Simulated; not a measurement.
Neutral darmstadtium, configuration [Hg] 5f14 6p4 6d9 7s1 7p2 (a chosen configuration; the ground configuration is not known). All-electron calculation, Dirac Kohn-Sham, LDA (Slater exchange, Perdew-Wang correlation), spin-unpolarised, spherical densities, point nucleus; open shells fill j = l - 1/2 first. Program: a radial shooting solver on a logarithmic mesh with Libxc functionals.

Normalised radial functions P(r) = r R(r) (large component), r in bohr:

```
   r/bohr * 7s1/2, o 7p1/2, + 7p3/2 (the largest magnitude, 0.751, reaches the edge; | marks zero, & curves that meet)
 0.000542                             &*
0.0006361                             & *
0.0007524                             & *
0.0008901                             & *
 0.001045                             & *
 0.001236                             +o*
  0.00145                             +o*
 0.001715                             +o*
 0.002029                             +o*
 0.002381                             +o*
 0.002817                             +o*
 0.003332                             +o*
  0.00391                             +o*
 0.004625                             +o*
 0.005471                             + &
 0.006421                             |+&
 0.007595                             |&o
 0.008913                             |&o
  0.01054                             *+o
  0.01247                            *|+ o
  0.01464                           * |+ o
  0.01731                           * | +o
  0.02048                          *  | &
  0.02404                          *  | &
  0.02843                          *  | &
  0.03363                          *  |o+
  0.03947                           * o+
  0.04669                           o &
  0.05479                          o +| *
  0.06481                          o+ |   *
  0.07667                         o + |    *
  0.08998                          &  |   *
   0.1064                           +o| *
   0.1259                            &| o
   0.1478                         *   |+  o
   0.1748                      *      |  + o
   0.2051                       *     |  +o
   0.2426                           * |o +
    0.287                          o  |+ *
   0.3368                       o   + |       *
   0.3984                      o  +   |        *
   0.4713                        +o   |    *
   0.5531                          +* |o
   0.6543                   *         +     o
    0.774               *             |   +     o
   0.9083                 *           |      +  o
    1.074                         *   |     o +
    1.261                            o|     +*
    1.492                    o        |+               *
    1.764             o          +    |                       *
     2.07        o          +         |                          *
    2.449      o       +              |                        *
    2.897       o   +                 |                    *
      3.4          &                  |               *
    4.022           + o               |         *
    4.758             +    o          |     *
    5.583                +    o       |  *
    6.605                   +     o   |*
    7.751                      +    o *
    9.169                         +  o*
    10.85                           + &
    12.73                            +&
    15.06                            +&
```

7s1/2: eigenvalue -11.435 eV, 6 radial nodes at r = 0.0105, 0.0461, 0.120, 0.259, 0.528, 1.14 bohr, <r> = 2.45 bohr, 90 % of the charge inside 3.57 bohr. 7p1/2: eigenvalue -4.455 eV, 5 radial nodes at r = 0.0370, 0.113, 0.258, 0.545, 1.24 bohr, <r> = 3.14 bohr, 90 % of the charge inside 4.74 bohr. 7p3/2 (empty): eigenvalue -1.737 eV, 5 radial nodes at r = 0.0497, 0.138, 0.306, 0.647, 1.54 bohr, <r> = 4.42 bohr, 90 % of the charge inside 6.79 bohr.

The run behind this took 0.35 s of wall time on one thread of Arm Neoverse N1. The host was shared with other jobs, which can slow a run.
